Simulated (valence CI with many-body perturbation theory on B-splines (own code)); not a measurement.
**Ladder of approximations for At LXXIX**

Calculated by relativistic CI+MBPT: five valence electrons over a frozen Dirac-Fock core [He], radial functions for each j: 9 s, 9 p, 8 d, 6 f, 3 g, 1 h, with the one-electron correlation potential Σ1 (screened to all orders), the two-electron term Σ2, the three-electron term Σ3, Breit, model QED; selected single and double excitations, second order for the rest (own B-spline code, finite nucleus).

The last digits are not significant, and no measured levels were compared; by estimate large intervals hold to a few tenths of a per cent, small ones and those within an open d or f shell to about a per cent. Among the levels kept, up to 1200 cm⁻¹ of a level comes from second order outside the variational space, and about a tenth of that is noise between levels of different J, which matters for small intervals.

Each rung adds one term. CI alone is the Dirac-Coulomb CI over the frozen core; QED comes last and gives the full result, which names the levels. Energies are above (2s^2 2p1/2^2 2p3/2) J=3/2 on the same rung, in eV.

Levels are named by their leading jj configuration (3d3/2^4 stands for four electrons in 3d with j = 3/2), which in mixed levels can hold well under half, so a name can repeat and another be missing. Letters in brackets count levels of one name in rising energy.

```
                       Level  CI alone    Σ1    Σ2    Σ3  Breit    QED   Full
  (2s^2 2p1/2 2p3/2^2) J=3/2      2709  +0.3   0.0  -0.1  -34.2   +2.5   2678
  (2s^2 2p1/2 2p3/2^2) J=5/2      2747  +0.3  +0.1  -0.1  -49.8   +2.5   2700
  (2s^2 2p1/2 2p3/2^2) J=1/2      2795  +0.3  +0.2  -0.1  -29.9   +2.4   2767
  (2s 2p1/2^2 2p3/2^2) J=5/2      3157  -0.1  -0.3  -0.2  -15.6  -27.3   3113
  (2s 2p1/2^2 2p3/2^2) J=1/2      3270  -0.1  -0.3  -0.3   +0.9  -27.3   3243
  (2s 2p1/2^2 2p3/2^2) J=3/2      3282  -0.1  -0.6  -0.3   -9.0  -27.4   3244
        (2s^2 2p3/2^3) J=3/2      5516  +0.7  +0.2  -0.2  -67.6   +4.6   5453
(2s 2p1/2 2p3/2^3) J=3/2 [a]      5892  +0.2  -0.2  -0.2  -40.2  -24.9   5826
    (2s 2p1/2 2p3/2^3) J=5/2      5952  +0.2  -0.2  -0.3  -56.9  -24.9   5870
    (2s 2p1/2 2p3/2^3) J=1/2      6020  +0.2  -0.4  -0.4  -39.5  -25.0   5955
(2s 2p1/2 2p3/2^3) J=3/2 [b]      6035  +0.2  -0.4  -0.4  -48.2  -25.0   5961
     (2p1/2^2 2p3/2^3) J=3/2      6512  -0.2  -0.9  -0.5  -14.5  -54.4   6441
          (2s 2p3/2^4) J=1/2      8751  +0.6  -0.1  -0.4  -71.0  -22.6   8658
       (2p1/2 2p3/2^4) J=1/2      9259  +0.1  -0.6  -0.5  -49.0  -52.4   9157
     (2s^2 2p1/2^2 3s) J=1/2     11605  +0.3  +0.2  -0.2  -12.2   +4.4  11598
  (2s^2 2p1/2^2 3p1/2) J=1/2     11738  +0.2  +0.2  -0.2   -3.4   -4.2  11730
  (2s^2 2p1/2^2 3p3/2) J=3/2     12554  +0.2  +0.1  -0.2  -14.3   -3.4  12537
  (2s^2 2p1/2^2 3d3/2) J=3/2     12662  +0.3  +0.1  -0.2  -14.7   -4.8  12643
  (2s^2 2p1/2^2 3d5/2) J=5/2     12874  +0.3  +0.2  -0.2  -20.2   -4.4  12850
```

The middle columns are the shifts that each term adds.

Problem. How does the ionisation energy move along the ladder, and which term matters most?

Solution. CI alone 22451, + Σ1 22451, + Σ2 22451, + Σ3 22451, + Breit 22430, + QED 22425 eV. The largest step is Breit, -21 eV. NIST lists 22420 ± 120 eV (theoretical).

Run time: the calculation behind this took 2.8 min of wall time on one thread of Arm Neoverse V1. The host was shared with other jobs.
